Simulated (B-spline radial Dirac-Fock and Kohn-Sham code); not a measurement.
Fm⁺: scattering cross sections and density moments

System: Fm⁺, [Rn] 5f12 6d1 (an excited configuration).

Calculated with an atomic code on a B-spline grid, using configuration-average Dirac-Fock orbitals.

| Property | Result |
| --- | --- |
| Sum of ⟨r⟩ | 53.63 bohr |
| Sum of ⟨r²⟩ | 65.71 bohr² |
| Sum of ⟨1/r⟩ | 920.24 per bohr |
| Langevin diamagnetic susceptibility | -52.0 × 10⁻⁶ cm³/mol |
| Lamb shielding (α²/3)Σ⟨1/r⟩ | 16330 ppm |

Coherent scattering is the Thomson cross section weighted by f₀², without anomalous dispersion; incoherent scattering is Klein-Nishina weighted by S. The Lamb formula is the non-relativistic shielding expression. Electron correlation is left out.

```
hν (keV)  coherent (b)  incoherent (b)  incoherent per electron (b)
       5          4260           9.556                       0.0965
  8.0478          3119           14.56                        0.147
 17.4793          1521           25.12                        0.254
      30         774.6           32.28                        0.326
      50         376.8           37.55                        0.379
     100         124.8           39.91                        0.403
     200         37.96           36.60                        0.370
     500         7.155           27.71                        0.280
```

Incoherent scattering overtakes coherent scattering between 200 and 500 keV.
